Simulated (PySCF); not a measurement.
Someone meant to run BLYP/3-21G (PySCF) on C4H7 (SMILES [CH]=C(C)C), doublet, at a GFN2-xTB geometry.

The PySCF input:
```python
from pyscf import gto, scf, dft

mol = gto.Mole()
mol.atom = '''
    C    -0.583258    1.373173    0.146111
    C    -0.059427    0.196428    0.020727
    C     1.426492   -0.044548   -0.014924
    C    -0.885523   -1.076578   -0.104837
    H    -1.544923    1.825355    0.199792
    H     1.971176    0.890456    0.077750
    H     1.716692   -0.705331    0.801046
    H     1.704003   -0.524102   -0.952833
    H    -1.948959   -0.856828   -0.074436
    H    -0.650208   -1.569295   -1.046637
    H    -0.637479   -1.751104    0.712854
'''
mol.basis = '3-21g'
mol.charge = 1
mol.spin = 1
mol.verbose = 3
mol.build()

mf = dft.UKS(mol)
mf.xc = 'blyp'
mf.kernel()
```

What the program printed (banner, timings and long lists left out):

```
Traceback (most recent call last):
  File "input.py", line 21, in <module>
  File "site-packages/pyscf/gto/mole.py", line 2604, in build
  File "site-packages/pyscf/gto/mole.py", line 2392, in nelec
RuntimeError: Electron number 30 and spin 1 are not consistent
Note mol.spin = 2S = Nalpha - Nbeta, not 2S+1
```

Find the mistake and give the fix.

The charge was typed as 1. The run stops with an error: `RuntimeError: Electron number 30 and spin 1 are not consistent`. Mend: charge=0.
```diff
 mol.basis = '3-21g'
-mol.charge = 1
+mol.charge = 0
 mol.spin = 1
```
The mended run converges to -155.58478 Eh.
